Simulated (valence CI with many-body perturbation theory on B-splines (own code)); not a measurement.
Valence orbitals of At71+

Computed by relativistic CI+MBPT: four valence electrons over a frozen Dirac-Fock core [Ne], a basis of 11 s, 11 p, 9 d, 7 f, 5 g, 2 h, 1 i functions for each j, with the one-electron correlation potential Σ1 (screened to all orders), the two-electron term Σ2, the three-electron term Σ3, Breit, model QED; selected single and double excitations, second order for the rest (own B-spline code, finite nucleus).

No measured spectrum was set against this ion. As an estimate, large intervals hold to a few tenths of a per cent, small ones and those within an open d or f shell to about a per cent.

These are the spectroscopic orbitals of the CI (the correlating ones are not listed), shaped by the core and the other valence electrons. h is the expectation value of the core's Dirac-Fock operator, without the valence repulsion; Σ1 is computed up to l = 3 at one energy for each symmetry, that of its lowest orbital but kept below the first core excitation, so for empty shells it is not the orbital's own correlation shift; Breit and QED include the response of the core.

```
Orbital  h (hartree)  Σ1 (cm⁻¹)  Breit (cm⁻¹)  QED (cm⁻¹)  ⟨r⟩ (bohr)
  3s1/2      -367.92      -7967         79972       69824      0.1536
  4s1/2      -199.29      -2691         30786       27944      0.2860
  5s1/2      -124.55      -1237         14602       13663      0.4609
  6s1/2      -85.092       -676          8148        7686      0.6770
  3p1/2      -360.52     -10591        134729        8042      0.1436
  4p1/2      -196.23      -3522         51972        3223      0.2778
  5p1/2      -123.02      -1627         24809        1596      0.4541
  6p1/2      -84.223       -892         13897         903      0.6717
  3p3/2      -333.51      -8260         67583       12260      0.1569
  4p3/2      -185.17      -2920         26622        4991      0.2957
  5p3/2      -117.47      -1385         14791        2499      0.4765
  6p3/2      -81.057       -770          8383        1427      0.6986
  3d3/2      -325.23     -10662         59363       -1378      0.1334
  4d3/2         -182      -3069         21799        -355      0.2744
  5d3/2      -115.91      -1379         10400        -138      0.4569
  3d5/2       -319.2      -8811         28321        1706      0.1374
  4d5/2      -179.41      -2518         10172         894      0.2793
  5d5/2      -114.58      -1134          5029         489      0.4630
  4f5/2      -177.76      -2547          2246        -384      0.2423
  5f5/2      -113.76      -1242          1537        -198      0.4272
  4f7/2      -176.63      -2344           731         226      0.2448
  5f7/2      -113.17      -1134           494         114      0.4300
  5g7/2      -113.02                     52.8        -101      0.3773
  5g9/2      -112.68                     12.8        76.9      0.3791
```

Among the shells of the start configuration 3s2 3p2, Σ1 is largest in size for 3p1/2, where it is 0.013 % of h.

Lowest root of each symmetry, sizes in configuration state functions:

| J | Parity | Roots | Reference | Variational | Second order | Change by selected CI (cm⁻¹) | Change by second order (cm⁻¹) |
| --- | --- | --- | --- | --- | --- | --- | --- |
| 0 | even | 8 | 39 | 16372 | 35108 | -14386 | 0 |
| 1 | even | 11 | 69 | 39884 | 82939 | -12328 | -4 |
| 2 | even | 16 | 97 | 39999 | 176113 | -13320 | -37 |
| 3 | even | 10 | 70 | 39999 | 103776 | -17000 | -35 |
| 4 | even | 6 | 51 | 39998 | 145098 | -15457 | -41 |
| 5 | even | 2 | 19 | 23109 | 75259 | -14576 | -16 |
| 0 | odd | 5 | 28 | 14186 | 23384 | -11908 | -2 |
| 1 | odd | 9 | 72 | 34482 | 78750 | -14979 | -3 |
| 2 | odd | 10 | 83 | 39999 | 95784 | -12280 | -9 |
| 3 | odd | 7 | 67 | 40000 | 104050 | -18659 | -25 |
| 4 | odd | 2 | 41 | 29576 | 89652 | -15438 | -10 |

Cost: the run behind this took 3.5 min of wall time on one thread of Arm Neoverse V1. The host was shared with other jobs.
